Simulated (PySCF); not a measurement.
## Spinor energies of Bh⁹⁰⁺ (bohrium, charge +90)

Start: [Ne] 3s2 3p5; 3p1/2 filled at m_j = -1/2, +1/2; 3p3/2 filled at m_j = -1/2, +1/2, +3/2. Calculated with PySCF 2.14 in an even-tempered Gaussian basis (17 s from 42 bohr⁻², ratio 2.4; 15 p from 54 bohr⁻², ratio 2.4; 4 d from 180 bohr⁻², ratio 2.6; 4 f from 280 bohr⁻², ratio 2.6): generalised Hartree-Fock with the X2C-1e Hamiltonian and a Gaussian nucleus; one run each with spin-orbit coupling (SO) switched off, then screened by Boettger's factors.

```csv
spinor shell,electrons,"ε, spin-free (eV)","ε, screened SO (eV)",weight of nominal j (screened SO),"rms radius, screened SO (bohr)"
1s1/2,2,-179202.2,-178980.7,1.000,0.0118
2s1/2,2,-42835.6,-42763.9,1.000,0.0479
2p1/2,2,-35307.2,-41809.3,1.000,0.0394
2p3/2,4,-35307.2,-33305.6,1.000,0.0507
3s1/2,2,-16818.2,-16796.0,1.000,0.118
3p1/2,2,-14682.1,-16420.0,1.000,0.111
3p3/2,3,-14682.1,-14119.7,1.000,0.130
```

```json
{"quantity": "E (hartree)", "spin-free": "-30075.20130", "screened SO": "-30339.35674"}
{"quantity": "M_J", "spin-free": "3/2", "screened SO": "3/2"}
{"quantity": "⟨J²⟩", "spin-free": "3.750", "screened SO": "3.750"}
{"quantity": "⟨L²⟩", "spin-free": "2.000", "screened SO": "2.276"}
{"quantity": "⟨S²⟩", "spin-free": "0.750", "screened SO": "1.027"}
```

Each row is a mean over spinors that exchange with the open shell spreads, by up to 44.409 eV (3s1/2).

Breit and QED terms are absent; they matter most for the inner s and p1/2 levels.

Densities and radii are taken from the X2C orbitals without a picture-change correction, which distorts them close to the nucleus.

Without spin-orbit coupling the j labels of p, d and f shells carry no meaning; the spin-free column gives the mean over the occupied spinors of each nl shell.

Time and hardware: two timed runs behind this needed 3.5 s of wall time each, on one thread of Intel Xeon Platinum 8488C. The hosts were shared with other jobs, which can slow a run. Work shared with other runs, such as the integrals, isn't counted.
